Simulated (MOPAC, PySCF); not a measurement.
C$_{2}$H$_{4}$OS, SMILES `O1CSC1`, neutral singlet in the gas phase. 

Cartesian coordinates (Å):
SMILES: O1CSC1
```xyz
8

C      1.0744    -0.0836    -0.1045
O     -0.0079    -0.8408     0.4350
C     -1.0743     0.0540     0.1221
S      0.0135     1.3103    -0.6687
H      1.5731    -0.6102    -0.9237
H      1.7965     0.2028     0.6660
H     -1.7947    -0.3946    -0.5686
H     -1.5786     0.4189     1.0218
```
Charge 0, spin multiplicity 1.

All levels are single points at this geometry (r2SCAN-D4/def2-TZVP); Pople sets use spherical d functions. Orbital energies aren't observables, and empty levels follow the basis.

B3LYP/3-21G in PySCF gives gap (eV) = 6.09.

Task: Estimate the gap (eV) from each of these levels: PBE-D3(BJ)/def2-TZVP in PySCF; r2SCAN-D4/def2-TZVP in PySCF; B3LYP/6-31G* in PySCF; B3LYP/LANL2DZ in PySCF; BP86/6-31G* in PySCF; M06-2X/6-31G* in PySCF; PBE/6-31G* in PySCF; SVWN5/6-31G* in PySCF; HF/3-21G in PySCF; AM1 in MOPAC; PM3 in MOPAC; PM7 in MOPAC.

Result: 
| level | gap (eV) |
|---|---|
| PBE-D3(BJ)/def2-TZVP in PySCF | 3.85 |
| r2SCAN-D4/def2-TZVP in PySCF | 4.31 |
| B3LYP/6-31G* in PySCF | 5.86 |
| B3LYP/LANL2DZ in PySCF | 6.00 |
| BP86/6-31G* in PySCF | 4.00 |
| M06-2X/6-31G* in PySCF | 8.54 |
| PBE/6-31G* in PySCF | 3.97 |
| SVWN5/6-31G* in PySCF | 3.85 |
| HF/3-21G in PySCF | 13.60 |
| AM1 in MOPAC | 9.06 |
| PM3 in MOPAC | 8.87 |
| PM7 in MOPAC | 8.12 |
